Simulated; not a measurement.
Cu I, configuration [Ar] 3d10 4f1 (not the ground configuration).

All-electron calculation, non-relativistic Kohn-Sham, PW91, spin-polarised, spherical densities, point nucleus; open shells are filled with parallel spins first. Program: a radial shooting solver on a logarithmic mesh with Libxc functionals.

Energy parts (Ry):
part                       energy
total                 -3280.87216
kinetic                3278.44853
electron-nucleus      -7839.42701
Hartree                1414.53266
exchange-correlation   -134.42634

Orbitals (lengths in bohr, moments of r in powers of bohr):
\begin{tabular}{lrrrr}
orbital & occ. & eigenvalue (Ry) & <r^4> & <r^2> \\ \hline
1s down & 1 & -643.4859 & 0.00003583 & 0.003751 \\
1s up & 1 & -643.4859 & 0.00003583 & 0.003751 \\
2s down & 1 & -76.92514 & 0.007810 & 0.06714 \\
2s up & 1 & -76.92511 & 0.007810 & 0.06714 \\
2p down & 3 & -67.51561 & 0.005637 & 0.05289 \\
2p up & 3 & -67.51559 & 0.005637 & 0.05289 \\
3s down & 1 & -8.65350 & 0.6011 & 0.6051 \\
3s up & 1 & -8.65345 & 0.6011 & 0.6051 \\
3p down & 3 & -5.73080 & 0.8178 & 0.6752 \\
3p up & 3 & -5.73075 & 0.8178 & 0.6752 \\
3d down & 5 & -0.88733 & 6.288 & 1.405 \\
3d up & 5 & -0.88732 & 6.338 & 1.407 \\
4f up & 1 & -0.03551 & 123700 & 301.9 \\
\end{tabular}

The highest occupied level is 4f up at -0.483 eV. Virial ratio -V/T = 2.00074. The spin density at the nucleus is 0.0000881 e/bohr^3 (1s 0.0000086, 2s 0.0003308, 3s -0.0002513), a Fermi contact field of 0.00462 T.

Run time: the calculation behind this needed 0.3 s on one thread (processor not recorded).
